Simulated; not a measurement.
Species: I$_{2}$, charge 0, singlet. I2 (molecular iodine, SMILES II).
B3LYP-D3(BJ)/def2-TZVP minimum from the program:
```
I
I 1 2.6947
```

Property: atomisation energy (electronic, to ground-state atoms), in kcal/mol. Open shells are spin-unrestricted; no spin-orbit coupling. Cores are frozen in correlated methods (noble-gas shells, and filled d and f shells in the p block). Past Kr the def2 sets carry scalar-relativistic core potentials. CBS(X,Y): correlation extrapolated as X^-3, Hartree-Fock from the larger set. A bracket is a step between two methods taken in the basis named. Spin-orbit terms, left out, reach several kcal/mol for Br and I, and more for heavier atoms.

CCSD(T)/CBS(def2-TZVPP,def2-QZVPP) + [CCSDT(Q) - CCSD(T)]/def2-TZVPP + [CCSDTQ - CCSDT(Q)]/def2-SVP gives 47.4 kcal/mol.

### Question
How far off this value is PBE/def2-TZVPD, in which direction, and which of these levels come nearer: r2SCAN/def2-TZVPD, B3LYP/def2-TZVPD, PBE0/def2-TZVPD, CCSD(T)/CBS(def2-TZVPP,def2-QZVPP)?

### Answer
PBE gives 51.1 kcal/mol, 3.7 kcal/mol above it. Differences of the others: r2SCAN/def2-TZVPD -0.8; B3LYP/def2-TZVPD -4.0; PBE0/def2-TZVPD -0.7; CCSD(T)/CBS(def2-TZVPP,def2-QZVPP) -0.2 kcal/mol. Nearer than PBE: r2SCAN/def2-TZVPD, PBE0/def2-TZVPD, CCSD(T)/CBS(def2-TZVPP,def2-QZVPP).
